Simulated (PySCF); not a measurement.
This PySCF input asks for the NMR shieldings of `C[B@@H-]1C[C@H](Br)C[O+]1C`, C5H12BBrO; the geometry comes from GFN2-xTB.

```python
import basis_set_exchange as bse
import numpy as np
from pyscf import gto, dft
from pyscf.prop import nmr

atoms = """
C    -1.712057   -1.556209   -0.140034
B    -0.737082   -0.492775    0.563941
C    -1.129406    1.080890    0.362602
C     0.200804    1.730851    0.079725
Br    0.112639    3.530550   -0.731063
C     0.896621    0.792970   -0.896772
O     0.713464   -0.533582   -0.404252
C     1.832551   -1.074950    0.270932
H    -1.307230   -2.565959   -0.114998
H    -1.915357   -1.313880   -1.180925
H    -2.671186   -1.589621    0.371385
H    -0.365053   -0.766491    1.657241
H    -1.606100    1.524536    1.235135
H    -1.799221    1.226649   -0.485927
H     0.791583    1.862953    0.988587
H     1.957916    1.016600   -1.035965
H     0.391513    0.836133   -1.867777
H     2.670575   -1.170626   -0.424780
H     1.538068   -2.061679    0.621913
H     2.131811   -0.465681    1.127994
"""
names = dict.fromkeys(["C", "B", "Br", "O", "H"], "pcSseg-1")
basis = {el: gto.basis.parse(bse.get_basis(n, elements=[el], fmt="nwchem")) for el, n in names.items()}
mol = gto.M(atom=atoms, basis=basis, charge=0, verbose=0)
mf = dft.RKS(mol, xc="PBE0")
mf.grids.level = 2
mf.grids.alignment = dft.numint.BLKSIZE   # the property module wants whole blocks of grid points
mf.conv_tol = 1e-9
mf.kernel()

calc = nmr.RKS(mf)   # GIAO
C = mf.mo_coeff
Co = C[:, mf.mo_occ > 0]
resp = mf.gen_response(singlet=True, hermi=2)
def vind(x):   # induced exchange potential for any number of trial vectors
    d = np.einsum("pi,xij,qj->xpq", C, 2 * x.reshape(-1, C.shape[1], Co.shape[1]), Co, optimize=True)
    return np.einsum("xpq,pi,qj->xij", resp(d - d.transpose(0, 2, 1)), C, Co, optimize=True).ravel()
mo1, _ = nmr.rhf.solve_mo1(calc, with_cphf=vind)
sigma = calc.kernel(mo1)
for i, s in enumerate(sigma):   # ppm
    print("%2d %-2s %9.2f" % (i, mol.atom_pure_symbol(i), np.trace(s) / 3))
```

Question: What does it print?

Answer: 
```
 0 C     180.49
 1 B      82.53
 2 C     148.18
 3 C     126.22
 4 Br   2193.19
 5 C     103.45
 6 O     299.54
 7 C     121.36
 8 H      31.36
 9 H      31.70
10 H      31.73
11 H      28.10
12 H      29.86
13 H      30.58
14 H      27.13
15 H      28.12
16 H      27.78
17 H      28.27
18 H      27.92
19 H      28.27
```

These numbers come from an equivalent density-fitted implementation of the same equations, which agrees with the script to about 0.01 ppm for H and up to a few tenths of a ppm for heavy atoms, so last digits may differ.

Relativistic effects, spin–orbit coupling among them, are left out; they matter for Br and for the light atoms bonded to it.

Size and cost of the density-fitted run: 220 basis functions, 90 s wall time on 1 thread of an Arm Neoverse N1, shared host; peak memory 0.98 GiB.
